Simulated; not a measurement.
Isolated molecules relaxed with PBE0-D4/def2-TZVP; ΔE leaves out vibrations. CCSD(T)/CBS is the MP2 limit (def2-TZVPP, def2-QZVPP) plus CCSD(T) − MP2 in def2-TZVPP, frozen cores. DFT in def2-TZVPP. B3LYP here is the variant with VWN-RPA as its local correlation; programs differ in this. For Ga outer-core shells are correlated without core-valence functions, which leaves a few kJ/mol of doubt a bond. Scalar relativity is left out up to krypton. Each species was taken in one conformer, which may not be the lowest.

Consider the redistribution: `[NH2][GaH][SiH2][SiH3]` + `O[SiH2]OC(O)F` → `[NH2][GaH][O][SiH2]O` + `OC(F)[SiH2][SiH3]`.

```csv
level,ΔE (kJ/mol),difference from CCSD(T)/CBS
PBE-D4,-30.3,17.6
B3LYP-D4,-45.8,2.1
PBE,-28.7,19.2
r2SCAN,-36.0,11.9
PBE0,-28.9,19.0
B3LYP,-43.1,4.8
HF/def2-TZVPP,-47.8,0.1
MP2/def2-TZVPP,-53.2,-5.3
HF/def2-QZVPP,-50.1,-2.2
CCSD/CBS(def2),-49.1,-1.2
CCSD(T)/CBS,-47.9,0
```

Largest T1 diagnostic among the species: 0.015.

CCSD(T)/CBS has its own doubt, a few kJ/mol and more with outer-core shells, so smaller differences from it don't rank the levels.

Wall-clock times of runs on species here (11 to 12 atoms): PBE-D4/def2-TZVPP single point (4 runs), 2.8 to 3.2 s each; CCSD(T)/def2-TZVPP single point (4 runs), 3.7 to 5.9 min each. They ran on 4 threads of Arm Neoverse V1 or Arm Neoverse V2. The hosts were shared with other jobs. The program was a development build.
